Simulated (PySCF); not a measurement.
Isomers of C6H8N2, one GFN2-xTB conformer each. Single-point energies are computed at PBE0/pcSseg-1 (PySCF, gas phase, no added dispersion term), electronic only.

| SMILES | GFN2-xTB relative energy (kcal/mol) |
| --- | --- |
| NNc1ccccc1 | 12.8 |
| c1cnn(C2CC2)c1 | 0.0 |
| c1n[nH]cc1C1CC1 | 3.5 |

Conformers: `[NH2:1][NH:2][c:3]1[cH:4][cH:5][cH:6][cH:7][cH:8]1` with H–N1–N2–C3 77° and -43°, N1–N2–C3–C4 -21°; `[cH:1]1[cH:2][n:3][n:4]([CH:5]2[CH2:6][CH2:7]2)[cH:8]1` with N3–N4–C5–C6 -35°; `[cH:1]1[n:2][nH:3][cH:4][c:5]1[CH:6]1[CH2:7][CH2:8]1` with C4–C5–C6–C7 -35°.

Task: What does PBE0/pcSseg-1 give for the same structures?

Result: 
```tsv
SMILES	PBE0/pcSseg-1 E (Eh)	PBE0/pcSseg-1 (kcal/mol)	GFN2-xTB (kcal/mol)	point group
NNc1ccccc1	-342.47864	0.0	12.8	C1
c1n[nH]cc1C1CC1	-342.46302	9.8	3.5	Cs
c1cnn(C2CC2)c1	-342.45959	12.0	0.0	Cs
```

GFN2-xTB puts c1cnn(C2CC2)c1 lowest instead; measured from each level's own lowest isomer, the values differ by up to 12.8 kcal/mol (NNc1ccccc1: 12.8 against 0.0). As drawn, the lowest has an N–H bond, which the highest lacks; the highest has a three-membered ring, which the lowest lacks. Neighbours under 2.5 kcal/mol apart (c1n[nH]cc1C1CC1 and c1cnn(C2CC2)c1) can change places with a better method, another conformer or zero-point energy.

Task: Which frontier levels, dipoles and rotational constants go with these structures?

Result: 
```json
{"SMILES": "NNc1ccccc1", "HOMO (eV, PBE0/pcSseg-1)": "-5.92", "LUMO (eV)": "-0.10", "dipole (D)": "0.75", "A, B, C (MHz)": "5069, 1535, 1191"}
{"SMILES": "c1n[nH]cc1C1CC1", "HOMO (eV, PBE0/pcSseg-1)": "-6.52", "LUMO (eV)": "0.53", "dipole (D)": "2.29", "A, B, C (MHz)": "6106, 1384, 1238"}
{"SMILES": "c1cnn(C2CC2)c1", "HOMO (eV, PBE0/pcSseg-1)": "-6.80", "LUMO (eV)": "0.55", "dipole (D)": "2.12", "A, B, C (MHz)": "6086, 1547, 1365"}
```

Timing: 3 timed runs behind this (PBE0/pcSseg-1 NMR shielding; inputs of 16 atoms) took 27 s to 2 min of wall time each, on one thread of Intel Xeon at 2.5 GHz (where recorded). Some hosts were shared, so the times are rough.
